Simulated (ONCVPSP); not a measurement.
**LDA (Perdew-Wang 92) ONCV dataset for gold (Au), scalar-relativistic all-electron reference.**

gold, optimised norm-conserving Vanderbilt (ONCV), made with ONCVPSP 4.0.1 (LDA (Perdew-Wang 92), scalar-relativistic). Core [Kr] 4d10 4f14, reference 5s2 5p6 5d10 6s0.75 6p0.25. Waves: 5s+6s: rc 1.35 bohr, ncon 4, nbas 8, qcut 9.1 1/bohr, 2 projectors; 5p+6p: rc 1.90 bohr, ncon 4, nbas 7, qcut 5.8 1/bohr, 2 projectors; 5d: rc 1.95 bohr, ncon 5, nbas 10, qcut 7.1 1/bohr, 1 projector; f scattering state at 0.02 Ha: rc 2.05 bohr, ncon 4, nbas 9, qcut 5.7 1/bohr, 3 projectors, debl 0.8 Ha. Local part: polynomial inside 1.05 bohr (lpopt 3, dvloc0 -1 Ha). Core correction: none.

(1) Does the generator finish with these settings?

Results:

(1) No. ONCVPSP 4.0.1 stopped with "ERROR pspot: first pseudo wave function has node, program will stop": the optimised pseudo-wave of the first projector has a node, so the radial equation cannot be inverted for a potential. It happened in the f channel.

Run time: the ONCVPSP run behind this lasted 1.1 s of wall time on one thread (processor not recorded).
